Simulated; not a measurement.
A geometry optimisation was started from the structure below. [Si(OH)4]+ (intended: bonds 4 H–O, 4 O–Si), torsions set: O1-Si2-O3-H7 = 90 deg, O1-Si2-O4-H8 = 120 deg.

```xyz
9

O      0.6822     1.2613    -0.8155
Si    -0.0251     0.0686     0.0312
O     -1.0631     0.7803     1.0586
O     -0.6995    -0.9350    -1.0540
O      0.9800    -0.8322     0.9356
H      0.9624     2.0437    -0.3501
H     -1.9584     0.9287     0.7690
H     -0.4115    -1.8427    -1.0730
H      1.5332    -1.4725     0.4982
```
Charge +1, spin multiplicity 2.

Q: Describe the outcome of relaxing it with PBE/def2-TZVP, unrestricted.

A: After 33 energy evaluations the energy has fallen by 47.6 kJ/mol and the intended bonds are there. The end point (C2): minimum. The set torsions now read 108, 67°.

Final geometry:
Bond lengths (Å): O1–Si2 1.650, O1–H6 0.981, Si2–O3 1.650, Si2–O4 1.632, Si2–O5 1.632, O3–H7 0.981, O4–H8 0.977, O5–H9 0.977; angles (°): Si2–O1–H6 122.1, O1–Si2–O3 104.6, O1–Si2–O4 109.8, O1–Si2–O5 107.3, O3–Si2–O4 107.3, O3–Si2–O5 109.9, O4–Si2–O5 117.3, Si2–O3–H7 122.1, Si2–O4–H8 123.8, Si2–O5–H9 123.8.

At the end point <S²> = 0.75. Bonds are judged by distance (1.2 times the sum of covalent radii, 1.32 for bridging hydrogen, 1.5 where pieces are held stiffly; atoms across a flat four-ring of two O, N, S or halogen bridges, and doubly bridged s-block atoms, are not joined).
